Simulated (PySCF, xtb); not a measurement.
C5H7F, SMILES C(=C\C)/C(=C)F.

GFN2-xTB (xtb 6.7.1) at its own geometry gives an orbital gap of 3.66 eV and a dipole moment of 2.22 D.

Geometry optimised at PBE0-D3(BJ)/def2-SVP. The values are those of a single conformer.

Q: What does M06-2X/def2-TZVP in PySCF give? (The exact figures need the calculation; the answer reports its results.)

A: gap 7.78 eV (levels -7.77 and 0.01 eV), dipole 1.63 D.
